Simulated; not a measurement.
Computed with an electronic-structure code on PBE0-D4/def2-TZVP structures; ΔE is electronic, products minus reactants. CCSD(T)/CBS is the MP2 limit (def2-TZVPP, def2-QZVPP) plus CCSD(T) − MP2 in def2-TZVPP, frozen cores. This one scheme is used for every species. For Mg outer-core shells are correlated without core-valence functions, which leaves a few kJ/mol of doubt a bond. Each species was taken in one conformer, which may not be the lowest.

Consider the formal exchange of groups at a Mg–O bond: `[SiH3][O][Mg][SH]` + `C#CN` → `[NH2][Mg][SH]` + `C#CO[SiH3]`.

`[SiH3][O][Mg][SH]`:

```xyz
8

Si    1.739    0.461   -0.472
O     0.286   -0.048    0.010
Mg   -1.326   -0.608    0.539
S    -3.367   -1.347    1.232
H     1.849    0.457   -1.960
H     2.008    1.853   -0.004
H     2.823   -0.413    0.064
H    -4.012   -0.355    0.592
```

`C#CN`:

```xyz
6

C    -0.682   -0.667    1.086
C    -0.068   -0.163    0.184
N     0.661    0.350   -0.822
H    -1.227   -1.109    1.884
H     0.199    0.365   -1.719
H     1.117    1.225   -0.613
```

`[NH2][Mg][SH]`:

```xyz
6

N     1.396    0.258   -0.576
Mg   -0.358   -0.203   -0.086
S    -2.499   -0.781    0.486
H     1.675    1.064   -1.115
H     2.236   -0.252   -0.345
H    -2.449   -0.086    1.636
```

`C#CO[SiH3]`:

Cartesian coordinates in Å:
```
C 0.437 -0.054 2.241
C 0.196 0.404 1.159
O -0.064 0.918 0.003
Si -0.263 -0.028 -1.372
H 0.651 -0.450 3.203
H -0.538 0.949 -2.445
H -1.402 -0.953 -1.165
H 0.983 -0.787 -1.624
```

```
            species  CCSD(T)/CBS(def2) energy (Eh)
`[SiH3][O][Mg][SH]`                     -964.46537
             `C#CN`                     -132.52893
    `[NH2][Mg][SH]`                     -654.24476
       `C#CO[SiH3]`                     -442.69805
```

Task: Work out ΔE.

Result: ΔE = (-654.24476) + (-442.69805) − (-964.46537) − (-132.52893) = 0.05149 Eh = +32.3 kcal/mol.

Largest T1 diagnostic among the species: 0.013.

Leaving LDA and LC-ωPBE aside and taking each functional with its dispersion term where it has one, the values, not all of them listed here, spread over 2.5 kcal/mol, from revPBE-D4 to BHLYP-D4. From BLYP to BHLYP (50 % exact exchange), in def2-TZVPP and without D4, ΔE moves by +2.3 kcal/mol.

Wall-clock times of runs on species here (6 to 8 atoms): revPBE-D4/def2-TZVPP single point (4 runs), 0.5 to 2.6 s each on 2 threads; PBE0-D4/def2-TZVPP single point (4 runs), 0.6 to 3.8 s each on 2 threads; LC-wPBE/def2-TZVPP single point, 2 s on 2 threads; PBE0-D4/def2-TZVP relaxation (4 runs), 4.1 to 22 s each on 2 threads; CCSD(T)/def2-TZVPP single point (4 runs), 1.5 s to 1.8 min each on 2 threads, plus one NVIDIA H100 GPU for one of the runs; CCSD(T)/def2-QZVPP single point, 2.9 min on 2 threads. They ran on AMD EPYC 7R13 or Arm Neoverse V2 (where recorded). Some hosts and some GPUs were shared, and the program was a development build.
